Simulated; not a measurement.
The geometry has D6h symmetry (within 0.05 Å) and had no frequency check at the DFT level, so a distortion to lower symmetry isn't ruled out.

Species: coronene (charge 0, multiplicity 1).

The numbers are results of PBE-D3(BJ)/def2-SVP, not measurements.

Input:
```yaml
crystal:
  periodic: [false, false, false]
  atoms:
    - { symbol: C, position_ang: [-3.702425, -0.690855, 0.001858] }
    - { symbol: C, position_ang: [-3.702228, 0.691899, 0.00167] }
    - { symbol: C, position_ang: [-2.480388, 1.432511, 0.000906] }
    - { symbol: C, position_ang: [-2.449508, 2.860949, 0.000578] }
    - { symbol: C, position_ang: [-1.251911, 3.552154, -0.000266] }
    - { symbol: C, position_ang: [0.000403, 2.864315, -0.000762] }
    - { symbol: C, position_ang: [1.25291, 3.551798, -0.001656] }
    - { symbol: C, position_ang: [2.450311, 2.860252, -0.002138] }
    - { symbol: C, position_ang: [2.480794, 1.431806, -0.001652] }
    - { symbol: C, position_ang: [3.702427, 0.69085, -0.001886] }
    - { symbol: C, position_ang: [3.702234, -0.691903, -0.001359] }
    - { symbol: C, position_ang: [2.48039, -1.432516, -0.00066] }
    - { symbol: C, position_ang: [2.449507, -2.860953, -0.000246] }
    - { symbol: C, position_ang: [1.251911, -3.552157, 0.000427] }
    - { symbol: C, position_ang: [-0.000404, -2.864323, 0.000731] }
    - { symbol: C, position_ang: [-1.252913, -3.551806, 0.001369] }
    - { symbol: C, position_ang: [-2.450315, -2.860261, 0.001672] }
    - { symbol: C, position_ang: [-2.480794, -1.431815, 0.00141] }
    - { symbol: C, position_ang: [-1.24047, -0.71595, 0.000721] }
    - { symbol: C, position_ang: [-1.240269, 0.716294, 0.000405] }
    - { symbol: C, position_ang: [0.000201, 1.432241, -0.000408] }
    - { symbol: C, position_ang: [1.240472, 0.715942, -0.000795] }
    - { symbol: C, position_ang: [1.24027, -0.716301, -0.000366] }
    - { symbol: C, position_ang: [-0.000201, -1.43225, 0.000343] }
    - { symbol: H, position_ang: [-4.653799, -1.245455, 0.002314] }
    - { symbol: H, position_ang: [-4.653446, 1.246769, 0.001907] }
    - { symbol: H, position_ang: [-3.405501, 3.407548, 0.001241] }
    - { symbol: H, position_ang: [-1.246988, 4.653366, -0.000272] }
    - { symbol: H, position_ang: [1.248304, 4.653009, -0.002124] }
    - { symbol: H, position_ang: [3.406452, 3.406588, -0.002852] }
    - { symbol: H, position_ang: [4.653798, 1.245457, -0.002693] }
    - { symbol: H, position_ang: [4.653448, -1.246778, -0.001803] }
    - { symbol: H, position_ang: [3.405499, -3.407552, -0.000207] }
    - { symbol: H, position_ang: [1.246996, -4.653368, 0.000909] }
    - { symbol: H, position_ang: [-1.248304, -4.653018, 0.001551] }
    - { symbol: H, position_ang: [-3.406461, -3.406588, 0.002137] }
basis:
  gaussian: { orbitals: def2-svp }
hamiltonian:
  xc: pbe
  dispersion: d3bj
output:
  orbitals: { seedname: orb }
  forces: true
scf:
  lower_state_search: light
magnetization:
  spin_polarized: false
```

Output:

```
Functional definition: PBE
4488 factors; their error is unknown
mean field evaluation 1: about -25012.7351 eV, gradient 9.1e1 eV
mean field evaluation 2: about -25006.5556 eV, gradient 1.0e2 eV
mean field evaluation 4: about -25037.2395 eV, gradient 1.0e1 eV
mean field evaluation 8: about -25037.5251 eV, gradient 1.0e-1 eV
mean field evaluation 16: about -25037.1919 eV, gradient 1.9e-3 eV
mean field -25037.19184726 eV, -920.0998295685 hartree, gradient 2.5e-5 eV, S^2 0.000000; 0 other end points of the search recorded, 0 dependent functions left out
reference -25037.19189886 eV, -920.0998314650 hartree; 78, 78 occupied and 318, 318 virtual orbitals, 4488 factors
Total energy: -25038.84186835 eV, -920.1604667253 hartree
Atom 0 at    -3.702425    -0.690855     0.001858 Å, force    -0.001740    -0.002366    -0.000108 eV/Å
Atom 1 at    -3.702228     0.691899     0.001670 Å, force    -0.001834     0.002337    -0.000602 eV/Å
Atom 2 at    -2.480388     1.432511     0.000906 Å, force     0.007412    -0.004312    -0.000229 eV/Å
Atom 3 at    -2.449508     2.860949     0.000578 Å, force    -0.002929     0.000357     0.000655 eV/Å
Atom 4 at    -1.251911     3.552154    -0.000266 Å, force     0.001169     0.002717     0.000982 eV/Å
Atom 5 at     0.000403     2.864315    -0.000762 Å, force    -0.000051    -0.008488    -0.000530 eV/Å
Atom 6 at     1.252910     3.551798    -0.001656 Å, force    -0.001105     0.002624    -0.000585 eV/Å
Atom 7 at     2.450311     2.860252    -0.002138 Å, force     0.002921     0.000403     0.000238 eV/Å
Atom 8 at     2.480794     1.431806    -0.001652 Å, force    -0.007454    -0.004278     0.000689 eV/Å
Atom 9 at     3.702427     0.690850    -0.001886 Å, force     0.001801     0.002401    -0.000672 eV/Å
Atom 10 at     3.702234    -0.691903    -0.001359 Å, force     0.001661    -0.002433    -0.001052 eV/Å
Atom 11 at     2.480390    -1.432516    -0.000660 Å, force    -0.007347     0.004375     0.000089 eV/Å
Atom 12 at     2.449507    -2.860953    -0.000246 Å, force     0.002989    -0.000307     0.000880 eV/Å
Atom 13 at     1.251911    -3.552157     0.000427 Å, force    -0.001172    -0.002801     0.000411 eV/Å
Atom 14 at    -0.000404    -2.864323     0.000731 Å, force    -0.000021     0.008499    -0.000395 eV/Å
Atom 15 at    -1.252913    -3.551806     0.001369 Å, force     0.001136    -0.002672    -0.000176 eV/Å
Atom 16 at    -2.450315    -2.860261     0.001672 Å, force    -0.002875    -0.000353     0.000031 eV/Å
Atom 17 at    -2.480794    -1.431815     0.001410 Å, force     0.007474     0.004365     0.000266 eV/Å
Atom 18 at    -1.240470    -0.715950     0.000721 Å, force    -0.014347    -0.008306    -0.000070 eV/Å
Atom 19 at    -1.240269     0.716294     0.000405 Å, force    -0.014292     0.008255    -0.000024 eV/Å
Atom 20 at     0.000201     1.432241    -0.000408 Å, force     0.000099     0.016524     0.000292 eV/Å
Atom 21 at     1.240472     0.715942    -0.000795 Å, force     0.014229     0.008301    -0.000248 eV/Å
Atom 22 at     1.240270    -0.716301    -0.000366 Å, force     0.014293    -0.008302    -0.000036 eV/Å
Atom 23 at    -0.000201    -1.432250     0.000343 Å, force    -0.000040    -0.016444     0.000194 eV/Å
Atom 24 at    -4.653799    -1.245455     0.002314 Å, force     0.001388     0.004019     0.000135 eV/Å
Atom 25 at    -4.653446     1.246769     0.001907 Å, force     0.001422    -0.004034     0.000297 eV/Å
Atom 26 at    -3.405501     3.407548     0.001241 Å, force     0.004255     0.000803    -0.000497 eV/Å
Atom 27 at    -1.246988     4.653366    -0.000272 Å, force    -0.002855    -0.003258    -0.000496 eV/Å
Atom 28 at     1.248304     4.653009    -0.002124 Å, force     0.002840    -0.003186     0.000314 eV/Å
Atom 29 at     3.406452     3.406588    -0.002852 Å, force    -0.004174     0.000809    -0.000007 eV/Å
Atom 30 at     4.653798     1.245457    -0.002693 Å, force    -0.001410    -0.004054     0.000369 eV/Å
Atom 31 at     4.653448    -1.246778    -0.001803 Å, force    -0.001385     0.004047     0.000512 eV/Å
Atom 32 at     3.405499    -3.407552    -0.000207 Å, force    -0.004227    -0.000829    -0.000516 eV/Å
Atom 33 at     1.246996    -4.653368     0.000909 Å, force     0.002827     0.003223    -0.000290 eV/Å
Atom 34 at    -1.248304    -4.653018     0.001551 Å, force    -0.002850     0.003215     0.000137 eV/Å
Atom 35 at    -3.406461    -3.406588     0.002137 Å, force     0.004194    -0.000853     0.000045 eV/Å
Dipole moment:    -0.000001     0.000002     0.000009 e Å
```
